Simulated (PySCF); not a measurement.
dimethoxyethane (C₄H₁₀O₂), SMILES COCCOC. Atoms are numbered in the order given.

```xyz
16

C      2.7164     0.0644    -0.4510
O      1.3929    -0.3752    -0.3316
C      0.7195     0.2240     0.7433
C     -0.7195    -0.2240     0.7433
O     -1.3929     0.3752    -0.3316
C     -2.7164    -0.0644    -0.4510
H      3.3144    -0.1623     0.4571
H      3.1685    -0.4567    -1.3070
H      2.7757     1.1579    -0.6303
H      1.1891    -0.0549     1.7130
H      0.7518     1.3323     0.6660
H     -1.1891     0.0549     1.7130
H     -0.7518    -1.3323     0.6660
H     -3.3144     0.1623     0.4571
H     -2.7757    -1.1579    -0.6303
H     -3.1685     0.4567    -1.3070
```
Charge 0, spin multiplicity 1.

Coordinates come from a r2SCAN-D4/def2-SVP optimisation. One conformer was computed; it need not be the lowest.

Calculation: CAM-B3LYP/def2-TZVP run with PySCF.

Atomic charges (e):

```tsv
atom	IAO	Löwdin	Mulliken	meta-Löwdin
C1	-0.18	-0.37	-0.20	-0.11
O2	-0.40	0.15	-0.29	…
C3	-0.03	-0.34	-0.02	…
C4	-0.03	-0.34	-0.02	…
O5	-0.40	0.15	-0.29	…
C6	-0.18	-0.37	-0.20	-0.11
H7	0.11	0.10	0.10	…
H8	0.15	0.11	0.13	…
H9	0.12	0.10	0.11	…
H10	0.11	0.12	0.08	0.08
H11	0.12	0.13	0.09	0.09
H12	0.11	0.12	0.08	0.08
H13	0.12	0.13	0.09	0.09
H14	0.11	0.10	0.10	…
H15	0.12	0.10	0.11	…
H16	0.15	0.11	0.13	…
```

Some entries are withheld; supply them. (Estimate from the structure and the level; the computed values follow.)


- O2, meta-Löwdin: -0.39
- C3, meta-Löwdin: 0.02
- C4, meta-Löwdin: 0.02
- O5, meta-Löwdin: -0.39
- H7, meta-Löwdin: 0.09
- H8, meta-Löwdin: 0.12
- H9, meta-Löwdin: 0.09
- H14, meta-Löwdin: 0.09
- H15, meta-Löwdin: 0.09
- H16, meta-Löwdin: 0.12

Computed Mayer and Wiberg (Löwdin basis) orders of the bonds:
```csv
bond,Mayer,Wiberg
C1–O2,0.99,1.53
O2–C3,1.00,1.48
C3–C4,1.00,1.27
C4–O5,1.00,1.48
O5–C6,0.99,1.53
C1–H7,0.97,0.93
C1–H8,0.98,0.94
C1–H9,0.97,0.93
C3–H10,0.95,0.86
C3–H11,0.96,0.86
C4–H12,0.95,0.86
C4–H13,0.96,0.86
C6–H14,0.97,0.93
C6–H15,0.97,0.93
C6–H16,0.98,0.94
```
